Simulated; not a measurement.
The numbers below are computed, except where a source is named.
Pm3+, configuration [Xe] 4f4.

Code: a radial shooting solver on a logarithmic mesh with Libxc functionals. Model: scalar-relativistic Kohn-Sham, LDA (Slater exchange, Perdew-Zunger correlation), spin-polarised, spherical densities, point nucleus; open shells are filled with parallel spins first (spin-orbit coupling, left out, can overturn this in heavy ions).

Energy parts (hartree):
part                       energy
total                 -10012.1223
kinetic                10677.2614
electron-nucleus      -24287.6205
Hartree                 3818.9252
exchange-correlation    -220.6885

Orbitals (lengths in bohr, moments of r in powers of bohr; r(max) is where P^2 peaks):
\begin{tabular}{lrrr}
orbital & occ. & eigenvalue (hartree) & r(max) \\ \hline
1s up & 1 & -1654.106 & 0.01480 \\
1s down & 1 & -1654.106 & 0.01480 \\
2s up & 1 & -269.9281 & 0.08387 \\
2s down & 1 & -269.9265 & 0.08387 \\
2p up & 3 & -241.2810 & 0.06763 \\
2p down & 3 & -241.2799 & 0.06763 \\
3s up & 1 & -59.77749 & 0.2389 \\
3s down & 1 & -59.72884 & 0.2388 \\
3p up & 3 & -50.78232 & 0.2340 \\
3p down & 3 & -50.73411 & 0.2339 \\
3d up & 5 & -38.41809 & 0.1917 \\
3d down & 5 & -38.38022 & 0.1917 \\
4s up & 1 & -12.83098 & 0.5518 \\
4s down & 1 & -12.71425 & 0.5516 \\
4p up & 3 & -9.87188 & 0.5757 \\
4p down & 3 & -9.75573 & 0.5755 \\
4d up & 5 & -5.68940 & 0.6015 \\
4d down & 5 & -5.57505 & 0.6013 \\
4f up & 4 & -1.21534 & 0.6255 \\
4f down & 0 & -1.11466 & 0.6275 \\
5s up & 1 & -2.58051 & 1.268 \\
5s down & 1 & -2.51834 & 1.276 \\
5p up & 3 & -1.82948 & 1.425 \\
5p down & 3 & -1.78178 & 1.438 \\
\end{tabular}

The highest occupied level is 4f up at -33.071 eV. Summed over all electrons, <r^2> = 36.75 bohr^2, which gives a Langevin (diamagnetic) susceptibility term of -29.1 x 10^-6 cm^3/mol. The density falls to 0.001 e/bohr^3 at r = 3.34 bohr. For comparison, the ionisation energy in NIST's Atomic Spectra Database is 41.2 eV (semi-empirical). In exact Kohn-Sham theory the highest level is minus the ionisation energy, but local and semilocal functionals leave it too shallow, through self-interaction and a potential that decays too fast; potentials with the right tail come closer. Spin moment in Bohr magnetons: 4.

Time and hardware: the calculation behind this took 0.23 s of wall time on one thread (processor not recorded).
